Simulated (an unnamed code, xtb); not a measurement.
# Isomers of C4H3F4N in order of energy

5 gas-phase structures of C4H3F4N, from a drawn sample of its isomers (lower ones may exist). Each was relaxed with GFN2-xTB; where two conformers were screened, the lower at r2SCAN-D4/def2-SVP is listed:

A. `C[C@](F)(C#N)C(F)(F)F`, a singlet
B. `C=N/C=C(\F)C(F)(F)F`, a singlet
C. `N#CC[C@H](F)C(F)(F)F`, a singlet
D. `F/C=C\N=C/C(F)(F)F`, a singlet
E. `[H]/N=C(\C=C/F)C(F)(F)F`, a singlet

Task: Which do you expect lowest at r2SCAN-D4/def2-SVP, and how would the others follow?

Result: Calculated order at r2SCAN-D4/def2-SVP: C (0.000), A (0.110), E (0.586), B (0.923), D (1.065) eV.

Energies above the lowest of each column, in eV; the last columns are at PBE-D3(BJ)/def2-SVP geometries and were run for some of them only (a dash: not run or not comparable):

| structure | GFN2-xTB | HF/STO-3G | r2SCAN-D4/def2-SVP | PBE-D3(BJ)/def2-SVP | CCSD(T)/def2-SVP + ΔMP2/def2-TZVPP |
| --- | --- | --- | --- | --- | --- |
| C | 0.000 | 0.000 | 0.000 | 0.000 | 0.000 |
| A | 0.165 | 0.049 | 0.110 | 0.128 | 0.148 |
| E | 0.454 | 1.733 | 0.586 | 0.506 | 0.864 |
| B | 0.599 | 1.952 | 0.923 | – | – |
| D | 0.381 | 2.166 | 1.065 | – | – |

Every level run on C puts it lowest or level with the lowest. Flexible structures stand in one conformer each, not always the lowest. Frequencies (GFN2-xTB) were run for A, C, E alone. ΔMP2 is the change of the MP2 energy from the smaller to the larger basis.

Over these structures GFN2-xTB departs from r2SCAN-D4/def2-SVP by 0.230 eV on average once a common shift is removed. The r2SCAN-D4/def2-SVP energy: about 1.4 s on a shared host (unnamed code, xtb 6.7.1).

Hardware for the timed runs behind this: 4 threads of Arm Neoverse V2. The machines were shared with other jobs. The unnamed code was a development build.
